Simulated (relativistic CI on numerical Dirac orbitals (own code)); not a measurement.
**Energy levels of Og⁵³⁺**

Method of calculation: Dirac-Coulomb-Breit CI, orbitals from a KLI potential per configuration, QED by a radiative potential, unscaled Slater integrals (own radial code, finite nucleus).

Configuration list (outside the closed core [Kr] 4d10): 4f¹⁴5s²5p³, 4f¹⁴5s²5p²5d, 4f¹⁴5s5p⁴, 4f¹⁴5s²5p5d², 4f¹⁴5p⁵, 4f¹⁴5s²5p²5f, 4f¹⁴5s5p³5d, 4f¹⁴5s²5p²5g, 4f¹⁴5s²5p5f², 4f¹⁴5s5p³5f, 4f¹⁴5p³5d², 4f¹²5s²5p⁵, 4f¹⁴5s²5p5d5f, 4f¹⁴5s5p³5g, 4f¹⁴5s²5p²6s, 4f¹⁴5s²5p5g². Levels of other configurations are missing.

The lowest level is 4f¹⁴5s²5p³ ²P°3/2, with 49 % of that term; Hund's rules for 4f¹⁴5s²5p³ give ⁴S° with J = 3/2, of which the calculation keeps J, while another term leads.

```
No.      Configuration  Term     J   E (Ry)    %   Next component (%)  Lifetime (s)
  1         4f¹⁴5s²5p³   ²P°   3/2   0.0000   49               27 ²D°              
  2          5p²(1S)5d    ²D   3/2  14.0106   43                32 ⁴F      1.26e-11
  3          5p²(1S)5d    ²D   5/2  19.0622   36                19 ⁴D      7.74e-13
  4         4f¹⁴5s²5p³   ⁴S°   3/2  28.0476   55               44 ²D°      2.06e-09
  5         4f¹⁴5s²5p³   ²D°   5/2  28.3808  100                           2.75e-09
  6         4f¹⁴5s²5p³   ²P°   1/2  28.9033  100                           2.34e-09
  7          5p²(1S)5f   ²F°   5/2  36.0257   42               29 ⁴G°      5.06e-13
  8          5s5p⁴(3P)    ⁴P   5/2  37.4250   67                31 ²D      5.57e-13
  9          5p²(1S)5f   ²F°   7/2  37.5068   37               17 ⁴F°      8.03e-13
 10          5s5p⁴(1S)    ²S   1/2  38.5817   63                23 ⁴P      2.32e-13
 11          5s5p⁴(3P)    ²P   3/2  38.6484   50                33 ²D      1.09e-13
 12          5p²(3P)5d    ⁴F   5/2  42.0055   46                45 ²F      1.84e-11
 13          5p²(3P)5d    ⁴D   1/2  42.0714   81                15 ²P      1.97e-11
 14          5p²(3P)5d    ⁴F   3/2  42.0821   41                25 ⁴D      1.09e-12
 15          5p²(1D)5d    ²G   7/2  42.3803   56                25 ²F      8.57e-11
 16          5p²(3P)5d    ²D   5/2  43.3415   38                27 ²F      6.45e-14
 17          5p²(1D)5d    ²D   3/2  43.4065   39                27 ²P      5.11e-14
 18          5p²(1D)5d    ²P   1/2  43.4982   40                33 ⁴P      6.75e-14
 19          5p²(3P)5d    ⁴D   7/2  46.4354   49                36 ⁴F      2.79e-10
 20          5p²(3P)6s    ⁴P   1/2  46.5855   45                32 ²S      6.27e-14
 21          5p²(1D)5d    ²G   9/2  46.8095   65                35 ⁴F      6.94e-09
 22          5p²(3P)5d    ²P   3/2  47.0195   47                23 ⁴P      1.04e-12
 23          5p²(3P)5d    ²F   5/2  47.1258   38                32 ²D      1.06e-12
 24          5p²(3P)5d    ⁴P   5/2  47.8832   41                37 ²D      3.50e-13
 25          5p²(1D)5d    ²F   7/2  47.9579   68                17 ⁴F      4.28e-13
 26          5p²(3P)5d    ²D   3/2  48.0985   61                23 ²P      6.51e-13
 27          5p²(3P)5d    ²P   1/2  48.2303   56                37 ²S      5.62e-13
 28  5s5p³(2P°)<3P°>5d   ⁴D°   5/2  51.2192   29               20 ⁴F°      7.11e-12
 29  5s5p³(2P°)<3P°>5d   ⁴D°   3/2  51.2807   29               20 ⁶D°      2.11e-12
 30  5s5p³(2P°)<3P°>5d   ⁴P°   1/2  51.2827   48               24 ⁶D°      9.31e-12
 31  5s5p³(2P°)<3P°>5d   ²F°   7/2  51.6111   25               23 ⁴F°      6.37e-12
 32  5s5p³(2P°)<1P°>5d   ²D°   3/2  52.2861   35               19 ⁴D°      1.92e-13
 33  5s5p³(2P°)<1P°>5d   ²F°   5/2  52.5837   37               21 ⁴G°      1.06e-13
 34  5s5p³(4S°)<3S°>5d   ⁴D°   1/2  52.6385   46               41 ²P°      1.34e-13
 35          5p²(1S)5g    ²G   7/2  54.1699   41                28 ⁴H      9.55e-13
 36          5p²(1S)5g    ²G   9/2  54.5193   38                18 ⁴F      1.15e-12
 37  5s5p³(2P°)<3P°>5d   ⁴F°   9/2  55.5768   51               25 ⁶D°      1.51e-11
 38          5p5d²(3F)   ⁴G°   5/2  56.2243   50               36 ²F°      1.86e-13
 39  5s5p³(4S°)<5S°>5d   ⁴D°   5/2  56.3084   29               29 ²D°      4.49e-13
 40  5s5p³(2P°)<3P°>5d   ²F°   7/2  56.6303   35               26 ⁴D°      4.35e-13
 41  5s5p³(2P°)<3P°>5d   ²D°   3/2  56.7013   37               23 ²P°      5.41e-13
 42         4f¹⁴5s²5p³   ²P°   3/2  57.0007   49               27 ²D°      1.64e-11
 43  5s5p³(2P°)<3P°>5d   ⁴D°   7/2  57.1220   40               28 ²F°      1.45e-13
 44          5p5d²(1S)   ²P°   1/2  57.4234   48               36 ⁴D°      7.58e-14
 45  5s5p³(2P°)<3P°>5d   ²P°   1/2  57.5154   49               33 ⁴D°      5.76e-13
 46          5p5d²(3F)   ²D°   3/2  57.6788   41               31 ⁴F°      3.69e-14
 47  5s5p³(2P°)<1P°>5d   ²P°   3/2  57.7449   32               20 ⁴P°      1.40e-13
 48  5s5p³(2P°)<1P°>5d   ²D°   5/2  57.8991   36               26 ²F°      1.29e-13
 49          5p5d²(3F)   ⁴G°   7/2  60.9921   51               19 ²G°      8.53e-13
 50          5p5d²(3P)   ²D°   5/2  61.1042   24               20 ⁴F°      5.69e-13
 51          5p5d²(1G)   ²H°   9/2  61.2239   53               28 ²G°      1.27e-12
 52          5p5d²(3P)   ⁴D°   3/2  61.2792   42               25 ²D°      5.89e-13
 53          5p5d²(3P)   ⁴P°   1/2  61.3643   49               27 ⁴D°      5.90e-13
 54          5p5d²(3F)   ⁴D°   5/2  62.2642   26               26 ²D°      5.26e-14
 55          5p5d²(1G)   ²F°   7/2  62.2737   43               26 ²G°      5.70e-14
 56          5p5d²(3P)   ²P°   3/2  62.5649   33               23 ⁴D°      5.09e-14
 57          5p²(1D)5f   ²G°   7/2  64.1091   56               39 ⁴G°      4.27e-13
 58          5p²(3P)5f   ⁴G°   5/2  64.1292   47               26 ²D°      4.36e-13
 59          5p²(3P)5f   ⁴F°   3/2  64.2603   73               15 ²D°      4.83e-13
 60          5p²(1D)5f   ²F°   5/2  64.6910   56               16 ²D°      3.69e-13
 61          5p²(1D)5f   ²H°   9/2  64.7006   47               24 ⁴G°      3.29e-13
 62          5p²(1D)5f   ²D°   3/2  64.9221   56               28 ⁴D°      4.59e-13
 63          5p²(3P)5f   ⁴D°   7/2  64.9639   27               26 ²F°      2.83e-13
 64          5p²(1D)5f   ²P°   1/2  65.0119   64               35 ⁴D°      4.94e-13
 65          5p5d²(3F)   ⁴D°   7/2  65.2653   23  21 4f¹⁴5s²5p²5f ²G°      6.12e-13
 66          5p²(3P)5f   ⁴G°   9/2  65.3797   30               27 ²G°      1.06e-12
 67          5p²(3P)5f   ⁴F°   9/2  65.6016   45               32 ²G°      6.77e-13
 68          5s5p⁴(3P)    ⁴P   3/2  65.7101   81                15 ²D      1.77e-13
 69          5p²(3P)5f   ²D°   5/2  65.7105   37               33 ⁴D°      7.02e-13
 70          5p²(1D)5f   ²H°  11/2  65.7726   65               35 ⁴G°      7.16e-13
```

Energies count from the lowest computed level; ° marks odd parity; lifetimes are radiative, by E1, M1, E2, M2 decay to levels of this space only. Percentages are summed over parent terms; the parents shown are those of the largest component, closed shells are left out there, and <> holds an intermediate term.

The mean weight of the leading LS term, summed over parents, in these 70 levels is 47 %, and that of the leading jj configuration (from the same eigenvectors) 96 %, so jj coupling describes them better and the LS labels are nominal.

At this charge energies of transitions that change n are usually good to better than 1 %, and those within a shell (Δn = 0) to a few per cent.

LS names give the leading component of a level, which can be under half, so a name can repeat, a term be missing and a line seem to break the LS rules.

The calculation behind this needed 0.89 s on one thread (processor not recorded).
